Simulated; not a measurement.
Species: C2H6O2, charge 0, singlet. C2H6O2 (SMILES OCCO).
B3LYP-D3(BJ)/def2-TZVP minimum from the program:
```xyz
10

O      1.3802    -0.5074    -0.0051
C      0.6175     0.6806    -0.2313
C     -0.8125     0.2435    -0.4600
O     -1.3443    -0.4232     0.6721
H      2.2377    -0.2714     0.3603
H      0.6634     1.3415     0.6409
H      0.9881     1.2237    -1.1092
H     -1.4409     1.1169    -0.6409
H     -0.8541    -0.3988    -1.3492
H     -0.7106    -1.1116     0.9094
```

Atomisation energy term by term, kcal/mol (programs: the program). UHF or UKS for unpaired electrons; spin-orbit terms are left out. Correlated methods leave the cores frozen. Rows without X2C or -DK are non-relativistic. CBS(X,Y): correlation extrapolated as X^-3, Hartree-Fock from the larger set. A bracket is a step between two methods taken in the basis named. '+ core + X2C': CCSD(T) terms for core correlation (cc-pwCVTZ) and scalar relativity (cc-pVTZ-DK). Where a partner has so few electrons that a lower coupled-cluster level is exact, that level stands in.

```tsv
term	basis	kcal/mol
Hartree-Fock	cc-pVQZ	642.46
CCSD correlation	CBS(cc-pVTZ,cc-pVQZ)	251.03
(T)	CBS(cc-pVTZ,cc-pVQZ)	15.24
CCSDT(Q) - CCSD(T)	cc-pVDZ	0.78
core correlation	cc-pwCVTZ	2.89
scalar relativity	X2C, cc-pVTZ-DK	-0.92
minus zero-point energy	B3LYP-D3(BJ)/def2-TZVP, harmonic	-53.44
sum: D0		858.0
```
